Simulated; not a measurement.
Consider the hydrogenolysis of a C–C bond: `CCOC(=O)C(F)(F)F` + H₂ → `COC(=O)C(F)(F)F` + CH₄.

Isolated molecules relaxed with PBE0-D4/def2-TZVP; ΔE leaves out vibrations. CCSD(T)/CBS is the MP2 limit (def2-TZVPP, def2-QZVPP) plus CCSD(T) − MP2 in def2-TZVPP, frozen cores. This one scheme is used for every species. One conformer a species, not always the lowest.

`CCOC(=O)C(F)(F)F`:

```xyz
14

C    -0.716    0.827    1.773
C     0.605    0.731    1.055
O     0.604   -0.362    0.113
C     0.092   -0.110   -1.076
O    -0.356    0.922   -1.475
C     0.149   -1.391   -1.940
F    -0.341   -1.157   -3.145
F    -0.565   -2.365   -1.373
F     1.406   -1.817   -2.068
H    -1.520    1.076    1.080
H    -0.956   -0.112    2.274
H    -0.662    1.615    2.528
H     1.421    0.492    1.737
H     0.839    1.650    0.517
```

H₂:

```xyz
2

H    -0.045   -0.175   -0.326
H     0.045    0.175    0.326
```

`COC(=O)C(F)(F)F`:

Z-matrix (Å, degrees):
```
C
O 1 1.430
H 1 1.090 2 110.1
H 1 1.087 2 105.6 3 119.7
H 1 1.090 2 110.2 3 -120.6
C 2 1.320 1 115.3 3 60.6
C 6 1.545 2 109.6 1 -179.9
O 6 1.193 2 127.1 1 0.0
F 7 1.333 6 110.5 2 -59.5
F 7 1.334 6 110.4 2 60.3
F 7 1.321 6 110.4 2 -179.6
```

CH₄:

Z-matrix (Å, degrees):
```
C
H 1 1.090
H 1 1.090 2 109.5
H 1 1.090 2 109.5 3 -120.0
H 1 1.090 2 109.5 3 120.0
```

```
           species  MP2/def2-SVP energy (Eh)
`CCOC(=O)C(F)(F)F`                -603.41361
                H₂                  -1.15525
 `COC(=O)C(F)(F)F`                -564.25867
               CH₄                 -40.33046
```

Problem. Work out ΔE.

Solution. ΔE = (-564.25867) + (-40.33046) − (-603.41361) − (-1.15525) = -0.02027 Eh = -12.7 kcal/mol. CCSD(T)/CBS gives -13.0 kcal/mol.

Largest T1 diagnostic among the species: 0.014.

In def2-TZVPP, CCSD(T) changes the Hartree–Fock value by +4.4 kcal/mol (the triples alone add +0.9 kcal/mol) and MP2 changes it by +5.0 kcal/mol. Leaving LDA and LC-ωPBE aside and taking each functional with its dispersion term where it has one, the values, not all of them listed here, spread over 2.8 kcal/mol, from B2PLYP to revPBE-D4. LDA lies +2.5 kcal/mol from PBE without D4.

Wall-clock times of runs on species here (2 to 14 atoms): PBE-D4/def2-TZVPP single point (4 runs), 0.1 to 3.2 s each on 2 threads, plus one NVIDIA H100 GPU for 2 of the runs; CCSD(T)/def2-SVP single point (4 runs), 0.1 to 3.1 s each on 2 threads, plus one NVIDIA H100 GPU for 2 of the runs; CCSD(T)/def2-TZVPP single point (4 runs), 0.1 to 12 s each on 2 threads, plus one NVIDIA H100 GPU for 2 of the runs; PBE0-D4/def2-TZVP vibrational analysis (4 runs), 0.15 to 95 s each on 2 threads, plus one NVIDIA H100 GPU for 2 of the runs. The processor was AMD EPYC 7R13 (where recorded). Some hosts and some GPUs were shared with other jobs. The program was a development build.
